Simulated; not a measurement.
Reactions of CH7BGaN, SMILES `[CH3][GaH][BH]N`.

Isolated molecules relaxed with PBE0-D4/def2-TZVP; ΔE leaves out vibrations. CCSD(T)/CBS is the MP2 limit (def2-TZVPP, def2-QZVPP) plus CCSD(T) − MP2 in def2-TZVPP, frozen cores. This one scheme is used for every species. DFT in def2-TZVPP. For Ga outer-core shells are correlated without core-valence functions, which leaves a few kJ/mol of doubt a bond. Scalar relativity is left out up to krypton. One conformer a species, not always the lowest. Close contacts that the SMILES don't draw, and that count in the energies: O···Ga 2.20 Å in `[CH3][GaH][O]CO`; O···Ga 2.46 Å in `[CH3][GaH][BH]CO`.

| reaction | ωB97M-V (kJ/mol) | PBE-D4 (kJ/mol) | PBE0-D4 (kJ/mol) | CCSD(T)/CBS(def2) (kJ/mol) |
| --- | --- | --- | --- | --- |
| `[CH3][GaH][BH]N` + `OCO` → `[CH3][GaH][O]CO` + `BN` | -106 | -90 | -93 | -104 |
| `[CH3][GaH][BH]N` + CH₃OH → `[CH3][GaH][BH]CO` + NH₃ | 115 | 119 | 118 | 115 |
| `[CH3][GaH][BH]N` + `OCF` → `NBOCF` + `[CH3][GaH2]` | -139 | -122 | -129 | -130 |
| `[CH3][GaH][BH]N` + CH₃OH → `C[O][GaH][CH3]` + `BN` | -95 | -86 | -85 | -94 |
| `[CH3][GaH][BH]N` + H₂ → `[BH2][GaH][CH3]` + NH₃ | 121 | 127 | 122 | 117 |

Largest T1 diagnostic: 0.014, for `C[O][GaH][CH3]`.

Wall times of runs on species here: PBE0-D4/def2-TZVP vibrational analysis (10 runs), 0.15 s to 3.6 min each. They ran on 2 to 4 threads of various AMD EPYC and Arm Neoverse processors (where recorded). Some shared hosts; development build.
